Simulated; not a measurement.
A set of 12 reactions (substitution), with CCSD(T)/CBS values in kJ/mol:

```json
{"reaction": "`F[CH2][Al]1[CH2][CH]1F` + `[F][AlH][SH]` → `FC[S][AlH][F]` + `F[CH]1[CH2][AlH]1`", "ΔE": "3.0"}
{"reaction": "`C[CH2][AlH2]` + `OCS` → `[AlH2][CH2]OCS` + CH₄", "ΔE": "21.0"}
{"reaction": "`CO[CH2][ZnH]` + `CC(=O)O` → `COCOC(C)=O` + `[ZnH2]`", "ΔE": "21.3"}
{"reaction": "`[SiH3]C[Se][SiH3]` + `O[SiH2]O` → `O[SiH2]OC[SiH3]` + `[SiH3][SeH]`", "ΔE": "73.8"}
{"reaction": "`CB[SiH2]O` + `CB(O)S` → `COB(C)S` + `B[SiH2]O`", "ΔE": "99.1"}
{"reaction": "`CC(C)(C)C(=O)CC=O` + `CNC` → `CN(C)C(=O)C(C)(C)C` + `CC=O`", "ΔE": "-42.7"}
{"reaction": "`OC[NH][GeH3]` + `OB[SiH3]` → `OCOB[SiH3]` + `[NH2][GeH3]`", "ΔE": "7.2"}
{"reaction": "`C#[C][AlH][GeH3]` + `COC(=O)O` → `C#COC(=O)OC` + `[AlH2][GeH3]`", "ΔE": "196.6"}
{"reaction": "`CC/C(F)=C\\F` + `NC(N)=S` → `CNC(N)=S` + `C/C(F)=C\\F`", "ΔE": "22.6"}
{"reaction": "`CCCC(C)C` + `CO[Si](N)(F)Cl` → `CN[Si](F)(Cl)OC` + `CCC(C)C`", "ΔE": "40.5"}
{"reaction": "`[CH3][Ga]([Cl])[C]#N` + `[CH3][AlH][SH]` → `[CH3][AlH][S]C` + `N#[C][GaH][Cl]`", "ΔE": "71.4"}
{"reaction": "`CC(Br)(Br)Br` + `BC(O)O` → `BC(O)OC` + `BrC(Br)Br`", "ΔE": "58.6"}
```

Gas-phase electronic energies from the program, PBE0-D4/def2-TZVP geometries. CCSD(T)/CBS adds triple-zeta CCSD(T) − MP2 to the extrapolated MP2 energy (def2 sets, frozen cores). This one scheme is used for every species. Double bonds are as drawn, so ΔE can hold a change between cis and trans. Functionals use def2-TZVPP. For Br, Ga, Ge, Se outer-core shells are correlated without core-valence functions, which leaves a few kJ/mol of doubt a bond. Scalar relativity is left out up to krypton. One conformer a species, not always the lowest. Close contacts that the SMILES don't draw, and that count in the energies: Al···F 1.96 Å in `FC[S][AlH][F]`; O···B 1.66 Å in `BC(O)O`; O···B 1.65 Å in `BC(O)OC`.

Q: Give the mean, mean absolute and largest difference (level minus CCSD(T)/CBS, kJ/mol) for: PBE-D4, r2SCAN-D4, ωB97X-V, PBE, r2SCAN, PBE0, HF/def2-TZVPP, SCS-MP2/def2-TZVPP, CCSD/def2-TZVPP, CCSD(T)/def2-TZVPP, HF/def2-QZVPP, MP2/def2-QZVPP, HF/CBS(def2), CCSD/CBS(def2). (An estimate is asked.)

A: The calculation gave: 
```
             level  mean  mean absolute  largest
            PBE-D4  -4.8            7.3    -22.6
         r2SCAN-D4  -4.3            5.5    -10.0
           ωB97X-V  -6.0            6.0    -14.6
               PBE  -3.8            7.7    -21.7
            r2SCAN  -3.8            5.2     -9.6
              PBE0  -2.6            5.5    -15.7
     HF/def2-TZVPP  -6.0            9.7    -23.5
SCS-MP2/def2-TZVPP  -0.9            1.3     -4.7
   CCSD/def2-TZVPP  -1.4            2.9     -6.7
CCSD(T)/def2-TZVPP  -1.9            2.2     -5.9
     HF/def2-QZVPP  -6.3            9.8    -24.3
    MP2/def2-QZVPP   3.0            3.9      9.7
      HF/CBS(def2)  -6.3            9.9    -24.4
    CCSD/CBS(def2)   0.5            1.5      3.8
```

The largest T1 diagnostic in the set is 0.016, for `[ZnH2]` (customary mark 0.02).

CCSD(T)/CBS is a level of theory with its own doubt, and the functionals carry their triple-zeta basis error, so these figures describe this set and don't rank the functionals.

Wall times of runs on species here (3 to 24 atoms): PBE-D4/def2-TZVPP single point (48 runs), 0.3 to 20 s each on 2 to 5 threads, plus one NVIDIA H100 GPU for 6 of the runs; r2SCAN-D4/def2-TZVPP single point (48 runs), 0.6 to 22 s each on 2 to 5 threads, plus one NVIDIA H100 GPU for 6 of the runs; wB97X-V/def2-TZVPP single point (48 runs), 0.75 to 26 s each on 2 to 5 threads, plus one NVIDIA H100 GPU for 6 of the runs; MP2/def2-QZVPP single point (41 runs), 4.9 to 35 s each on 2 to 5 threads, plus one NVIDIA H100 GPU for 7 of the runs; PBE0-D4/def2-TZVP relaxation (48 runs), 0.85 s to 2 min each on 2 to 5 threads, plus one NVIDIA H100 GPU for 7 of the runs; PBE0-D4/def2-TZVP vibrational analysis (36 runs), 1.7 s to 4.1 min each on 2 to 4 threads, plus one NVIDIA H100 GPU for one of the runs. They ran on various AMD EPYC, Arm Neoverse and Intel Xeon processors (where recorded). Some hosts and some GPUs were shared, so the times are rough. The program was a development build.
